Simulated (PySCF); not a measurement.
# Diatomic anions of Li with the halogens

r²SCAN with double-zeta basis sets in PySCF, for the lowest determinant that a PBE0 search found; no spin–orbit coupling. De refers to high-spin ground-configuration atoms (the charge goes to the atom of lower measured ionisation energy or higher electron affinity, which is not always the lowest computed limit). A positive dipole points towards Li; it is taken about the centre of mass and depends on that origin.

```tsv
M	basis	charged atom	state (unpaired electrons)	Re (Å)	ωe (cm⁻¹)	De (eV)	μ (D)
F	aug-cc-pVDZ	F−	doublet (σ ↑)	1.646	764	2.86	-7.97
Br	aug-pcseg-1	Br−	doublet (σ ↑)	2.341	413	1.53	-8.87
I	aug-cc-pVDZ/aug-cc-pVDZ-PP	I−	doublet (σ ↑)	2.586	346	1.25	-9.17
At	aug-cc-pVDZ/aug-cc-pVDZ-PP	At−	doublet (σ ↑)	2.681	322	n/a	-9.28
```

The shortest bond is that of LiF⁻ (1.646 Å), the longest that of LiAt⁻ (2.681 Å).

The rows differ in basis set, which adds steps of its own.

Down a group the atoms grow and get heavier, so bonds lengthen and wavenumbers fall; this series shows no clear exception.

Spin–orbit coupling is left out. For an ion De counts to the pair picked by the measured ionisation energies or electron affinities, which need not be the lowest pair at this level. The highest Kohn–Sham level is positive in some of these anions. Much of that is self-interaction error, but it also means that the finite basis helps to hold the extra electron. States were picked by a PBE0 search and need not be the measured ground states.
